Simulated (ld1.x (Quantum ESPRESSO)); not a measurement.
Pseudopotential generation for radon: TM, LDA (PZ), fully relativistic.

```json
{
  "Element": "Rn",
  "Generator": "ld1.x (Quantum ESPRESSO) 7.5",
  "Type": "norm-conserving Troullier–Martins (Kleinman–Bylander form)",
  "Functional": "LDA (PZ)",
  "Relativity": "fully relativistic",
  "Frozen core": "[Xe] 4f14 5d10",
  "Valence charge": "8",
  "Reference configuration": "6s2 6p6",
  "Partial waves": "6s (bound): rc 1.18 bohr; 6p (bound): rc 1.22 bohr; 6d channel at -0.1 Ry: rc 1.22 bohr",
  "Local potential": "all-electron potential smoothed inside 1.10 bohr (lloc = -1)",
  "Core correction": "none"
}
```

Open shells are filled in proportion to 2j + 1 (rel_dist='average').

All-electron outer shells of the reference configuration (LDA (PZ), scalar-relativistic, ld1.x):

| shell | level (eV) | outermost node (bohr) | outermost maximum (bohr) |
| --- | --- | --- | --- |
| 5p | -127.86 | 0.45 | 0.81 |
| 5d | -46.39 | 0.48 | 0.94 |
| 6s | -22.17 | 0.90 | 1.64 |
| 6p | -7.90 | 1.04 | 2.06 |

Results:

* Ghost test: ghost states, extra bound levels that the all-electron valence spectrum of the same l lacks: p1/2 at -3393.6 eV, s at -197.2 eV, p1/2 at -93.9 eV (other channels not judged); a true bound ghost makes a file unfit for plane-wave use (spherical-Bessel basis up to 400 Ry, 20 bohr box)
* Configuration tests: 6 of 6 tests not solved or not reliable; not counted: 6s2 6p5.5 (solver errors, printed error -261 eV); 6s1 6p6 (solver errors, printed error -236 eV); 6s2 6p5 (solver errors, printed error -230 eV); 3 more

Generation and tests took about 2.3 s on one core of a shared server CPU.
